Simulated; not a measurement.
Harmonic frequencies (cm⁻¹) at PBE0-D4/def2-TZVP from the program: 41, 88, 90, 103, 116, 144, 186, 208, 230, 285, 296, 396, 551, 597, 604, 670, 684, 694, 700, 715, 768, 795, 941, 971, 976, 1045, 1223, 1223, 1440, 1445, 1448, 1452, 2213, 2294, 2313, 3028, 3029, 3101, 3102, 3112, 3112, 3907.

Each molecule was computed in one conformer, which needn't be the lowest.

Question: Which molecule is it?
A. `C[NH+](C)[GaH3-]`
B. `[CH3][Al-]([CH3])([F])[OH+][SiH3]`
C. `C[B-](C)([NH3+])F`
D. `C[B-](C)([PH3+])Cl`

Answer: B.

Wall-clock times of runs on species here: PBE0-D4/def2-TZVP vibrational analysis (4 runs), 2.9 to 7 min each. They ran on 2 to 4 threads of Arm Neoverse N1 or Arm Neoverse V1 (where recorded), plus one NVIDIA H100 GPU for one of the runs. Some shared hosts and GPUs; development build.
